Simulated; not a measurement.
Consider the ligand exchange at a Ga–O bond: `[CH3][GaH][O]CF` + `OCO` → `[CH3][GaH][O]CO` + `OCF`.

Calculated with an electronic-structure code (gas phase, PBE0-D4/def2-TZVP geometries, no zero-point term in ΔE). CCSD(T)/CBS adds triple-zeta CCSD(T) − MP2 to the extrapolated MP2 energy (def2 sets, frozen cores). This one scheme is used for every species. DFT in def2-TZVPP. For Ga outer-core shells are correlated without core-valence functions, which leaves a few kJ/mol of doubt a bond. Scalar relativity is left out up to krypton. One conformer a species, not always the lowest. Close contacts that the SMILES don't draw, and that count in the energies: O···Ga 2.20 Å in `[CH3][GaH][O]CO`.

```json
{"level": "PBE-D4", "ΔE (kcal/mol)": "0.3", "difference from CCSD(T)/CBS": "0.8"}
{"level": "PBE0-D4", "ΔE (kcal/mol)": "-0.2", "difference from CCSD(T)/CBS": "0.3"}
{"level": "ωB97X-V", "ΔE (kcal/mol)": "-0.2", "difference from CCSD(T)/CBS": "0.3"}
{"level": "PBE", "ΔE (kcal/mol)": "0.7", "difference from CCSD(T)/CBS": "1.2"}
{"level": "r2SCAN", "ΔE (kcal/mol)": "-0.6", "difference from CCSD(T)/CBS": "-0.1"}
{"level": "PBE0", "ΔE (kcal/mol)": "0.1", "difference from CCSD(T)/CBS": "0.6"}
{"level": "SCS-MP2/def2-TZVPP", "ΔE (kcal/mol)": "-1.0", "difference from CCSD(T)/CBS": "-0.5"}
{"level": "CCSD(T)/def2-TZVPP", "ΔE (kcal/mol)": "-1.3", "difference from CCSD(T)/CBS": "-0.8"}
{"level": "MP2/CBS(def2)", "ΔE (kcal/mol)": "-0.6", "difference from CCSD(T)/CBS": "-0.1"}
{"level": "CCSD/CBS(def2)", "ΔE (kcal/mol)": "-0.1", "difference from CCSD(T)/CBS": "0.4"}
{"level": "CCSD(T)/CBS", "ΔE (kcal/mol)": "-0.5", "difference from CCSD(T)/CBS": "0"}
```

Largest T1 diagnostic among the species: 0.013.

In def2-TZVPP, CCSD(T) changes the Hartree–Fock value by −2.6 kcal/mol (the triples alone add −0.5 kcal/mol) and MP2 changes it by −2.7 kcal/mol.

CCSD(T)/CBS has its own doubt, a few kJ/mol and more with outer-core shells, so smaller differences from it don't rank the levels.

Wall times of runs on species here (6 to 12 atoms): PBE-D4/def2-TZVPP single point (4 runs), 0.85 to 3.1 s each; PBE0-D4/def2-TZVPP single point (4 runs), 0.9 to 3.9 s each; wB97X-V/def2-TZVPP single point (4 runs), 2.6 to 10 s each; PBE0-D4/def2-TZVP relaxation (4 runs), 6 to 87 s each; PBE0-D4/def2-TZVP vibrational analysis (2 runs), 24 s to 3.6 min each; CCSD(T)/def2-TZVPP single point (4 runs), 7.5 s to 5.8 min each. They ran on 2 to 4 threads of AMD EPYC 7R13 or Arm Neoverse V1 (where recorded). Some hosts were shared, and the program was a development build.
